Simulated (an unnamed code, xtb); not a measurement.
Two structures of CH3F3OSn

Structure a: `O[CH2][Sn]([F])([F])[F]`, a singlet. Structure b: a singlet given by its coordinates. Both are isolated molecules in the gas phase, relaxed with PBE0-D3(BJ)/def2-SVP; the shapes shown needn't be the lowest conformers.

a (Å):

```
atom    x (Å)   y (Å)    z (Å)
   C   1.1334  1.3800  -1.3428
   F  -1.5650  3.2844   0.0683
   F  -0.4515  0.6156   1.1337
   F  -2.4055  0.6927  -1.2419
   O   1.6159  0.1698  -0.9073
  Sn  -0.8713  1.5813  -0.5000
   H   1.5466  0.1224   0.0572
   H   1.6885  2.2683  -0.9904
   H   1.0790  1.3921  -2.4392
```

b (Å):

```json
{"atom": "C", "x (Å)": "1.8458", "y (Å)": "-0.5900", "z (Å)": "2.3472"}
{"atom": "F", "x (Å)": "2.3812", "y (Å)": "-1.2728", "z (Å)": "3.3855"}
{"atom": "F", "x (Å)": "0.1113", "y (Å)": "1.0959", "z (Å)": "0.7052"}
{"atom": "F", "x (Å)": "1.5527", "y (Å)": "2.8782", "z (Å)": "2.5167"}
{"atom": "O", "x (Å)": "2.5522", "y (Å)": "0.6016", "z (Å)": "2.1612"}
{"atom": "Sn", "x (Å)": "1.7047", "y (Å)": "2.2536", "z (Å)": "0.6159"}
{"atom": "H", "x (Å)": "1.9582", "y (Å)": "-1.1792", "z (Å)": "1.4249"}
{"atom": "H", "x (Å)": "0.7830", "y (Å)": "-0.3884", "z (Å)": "2.5504"}
{"atom": "H", "x (Å)": "2.2875", "y (Å)": "1.2622", "z (Å)": "2.8412"}
```

Close contacts (Å): C1–F2 1.35, C1–O5 1.40, F3–Sn6 1.97, F4–Sn6 2.01, O5–Sn6 2.42, C1–H7 1.10, C1–H8 1.10, O5–H9 0.98.

Q: Which of the two would you expect CCSD(T)/def2-SVP + ΔMP2/def2-TZVPP electronic energies to favour?

A: Structure b; the calculation gives E(b) − E(a) = −15.7 kcal/mol.

Level by level:

```json
{"level": "PBE0-D3(BJ)/def2-SVP", "geometry": "PBE0-D3(BJ)/def2-SVP", "E(b) − E(a) (kcal/mol)": "−21.2", "departure from the last row (kcal/mol)": "−5.5", "job, with rough time for the two": "optimisation, 54 s"}
{"level": "HF/def2-SVP", "geometry": "PBE0-D3(BJ)/def2-SVP", "E(b) − E(a) (kcal/mol)": "−23.3", "departure from the last row (kcal/mol)": "−7.6", "job, with rough time for the two": "part of the CCSD(T) run"}
{"level": "MP2/def2-SVP", "geometry": "PBE0-D3(BJ)/def2-SVP", "E(b) − E(a) (kcal/mol)": "−13.8", "departure from the last row (kcal/mol)": "+1.9", "job, with rough time for the two": "part of the CCSD(T) run"}
{"level": "CCSD(T)/def2-SVP", "geometry": "PBE0-D3(BJ)/def2-SVP", "E(b) − E(a) (kcal/mol)": "−17.9", "departure from the last row (kcal/mol)": "−2.2", "job, with rough time for the two": "single point"}
{"level": "CCSD(T)/def2-SVP + ΔMP2/def2-TZVPP", "geometry": "PBE0-D3(BJ)/def2-SVP", "E(b) − E(a) (kcal/mol)": "−15.7", "departure from the last row (kcal/mol)": "", "job, with rough time for the two": "single point, 61 s"}
```

The levels shown agree on the order. The largest departure from CCSD(T)/def2-SVP + ΔMP2/def2-TZVPP is that of HF/def2-SVP, 7.6 kcal/mol. Levels run at GFN2-xTB geometries aren't shown. The last row adds to CCSD(T) the change of the MP2 difference between the two basis sets, here +2.2 kcal/mol.

With harmonic frequencies from PBE0-D3(BJ)/def2-SVP (ideal gas, rigid rotor, one conformer each, 298.15 K, 1 atm): on the last row, ΔE + ΔZPE = −14.0, ΔH = −14.2, ΔG = −14.0 kcal/mol.

The correlated steps freeze 9 core orbitals; the filled d shell of Sn is correlated, in a basis made for valence electrons. Atoms past krypton carry core potentials in the def2 sets and no spin–orbit term is included. Programs: unnamed code; the last row on 2 threads of Arm Neoverse V2 on a shared host.
